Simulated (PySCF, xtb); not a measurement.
C₂H₄FNOSi, SMILES C[Si@@H](F)OC#N. One conformer was computed; it need not be the lowest.

Harmonic wavenumbers (cm⁻¹) from GFN2-xTB in xtb at its own minimum, in rising order: 45, 91, 95, 174, 228, 254, 486, 495, 621, 661, 674, 768, 817, 847, 871, 1252, 1379, 1457, 1468, 2393, 2467, 3017, 3047, 3056.

**Question.** What does PySCF with PBE-D3(BJ)/def2-SVP give at its own minimum? (An estimate is asked for; the answer gives what the named calculation found.)

**Answer.** 45, 100, 125, 198, 257, 296, 488, 495, 620, 696, 731, 761, 826, 854, 931, 1176, 1231, 1372, 1374, 2238, 2321, 2986, 3092, 3093. Paired by order, the mean absolute difference is 47 cm⁻¹ and the zero-point energies are 38.1 and 37.6 kcal/mol.
